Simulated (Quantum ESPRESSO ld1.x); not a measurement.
ld1.x (Quantum ESPRESSO 7.5) input

```
 &input
    atom='Am',
    iswitch=1,
    rel=1,
    lsd=1,
    dft='SLA-VWN',
    config='[Ar] 3d10',
    verbosity='high',
    prefix='ld1',
    max_out_wfc=37,
    file_charge='ld1.rho',
 /
```

Command: `OMP_NUM_THREADS=1 ld1.x < ld1.in > ld1.out`

It prints:

```
     Program LD1 v.7.5 starts

     --------------------------- All-electron run ----------------------------

     scalar relativistic calculation

     atomic number is 95.00
     dft =SLA-VWN   lsd =1 sic =0 latt =0  beta=0.20 tr2=1.0E-14
     Exchange-correlation= SLA-VWN
                           (   1   2   0   0   0   0   0)
     mesh =2145 r(mesh) =  99.29777 a.u. xmin = -8.00 dx = 0.00800
     1 Ry =  13.60569312 eV, c = 137.03599908

     n l     nl                  e(Ry)          e(Ha)          e(eV)
     1 0     1S 1( 1.00)   -9556.489936594   -4778.244968297-130022.6694103
     2 0     2S 1( 1.00)   -2066.958984514   -1033.479492257 -28122.4096411
     2 1     2P 1( 3.00)   -1753.898907246    -876.949453623 -23863.0103007
     3 0     3S 1( 1.00)    -747.531398093    -373.765699047 -10170.6828023
     3 1     3P 1( 3.00)    -660.047784023    -330.023892012  -8980.4075959
     3 2     3D 1( 5.00)    -592.163043009    -296.081521504  -8056.7886420
     1 0     1S 2( 1.00)   -9556.489936594   -4778.244968297-130022.6694103
     2 0     2S 2( 1.00)   -2066.958984514   -1033.479492257 -28122.4096411
     2 1     2P 2( 3.00)   -1753.898907246    -876.949453623 -23863.0103007
     3 0     3S 2( 1.00)    -747.531398093    -373.765699047 -10170.6828023
     3 1     3P 2( 3.00)    -660.047784023    -330.023892012  -8980.4075959
     3 2     3D 2( 5.00)    -592.163043009    -296.081521504  -8056.7886420

     final scf error:  8.5E-15 reached in  14 iterations

     Etot =  -52505.027035 Ry,  -26252.513517 Ha, -714367.285248 eV
     Total magnetization:    0.00 Bohr mag.

     Ekin =   64078.393350 Ry,   32039.196675 Ha,  871830.955735 eV
     Encl = -123520.167884 Ry,  -61760.083942 Ha,-1680577.498728 eV
     Eh   =    7565.164971 Ry,    3782.582486 Ha,  102929.313026 eV
     Exc  =    -628.417472 Ry,    -314.208736 Ha,   -8550.055281 eV

     normalization and overlap integrals

     s(1S/1S) =  1.000000  <r> =   0.0130  <r2> =    0.0002  r(max) =   0.0076
     s(1S/2S) = -0.058934
     s(1S/3S) = -0.026175
     s(2S/2S) =  1.000000  <r> =   0.0544  <r2> =    0.0035  r(max) =   0.0459
     s(2S/3S) = -0.017389
     s(2P/2P) =  1.000000  <r> =   0.0512  <r2> =    0.0032  r(max) =   0.0394
     s(2P/3P) = -0.013020
     s(3S/3S) =  1.000000  <r> =   0.1381  <r2> =    0.0218  r(max) =   0.1288
     s(3P/3P) =  1.000000  <r> =   0.1419  <r2> =    0.0233  r(max) =   0.1319
     s(3D/3D) =  1.000000  <r> =   0.1284  <r2> =    0.0191  r(max) =   0.1071
     s(1S/1S) =  1.000000  <r> =   0.0130  <r2> =    0.0002  r(max) =   0.0076
     s(1S/2S) = -0.058934
     s(1S/3S) = -0.026175
     s(2S/2S) =  1.000000  <r> =   0.0544  <r2> =    0.0035  r(max) =   0.0459
     s(2S/3S) = -0.017389
     s(2P/2P) =  1.000000  <r> =   0.0512  <r2> =    0.0032  r(max) =   0.0394
     s(2P/3P) = -0.013020
     s(3S/3S) =  1.000000  <r> =   0.1381  <r2> =    0.0218  r(max) =   0.1288
     s(3P/3P) =  1.000000  <r> =   0.1419  <r2> =    0.0233  r(max) =   0.1319
     s(3D/3D) =  1.000000  <r> =   0.1284  <r2> =    0.0191  r(max) =   0.1071

     ------------------------ End of All-electron run ------------------------
```

Run on one thread of a shared host, so times are rough (Intel(R) Xeon(R) Processor @ 2.60GHz): 0.63 s of CPU time, 0.88 s wall, 14 iterations on 2145 mesh points.
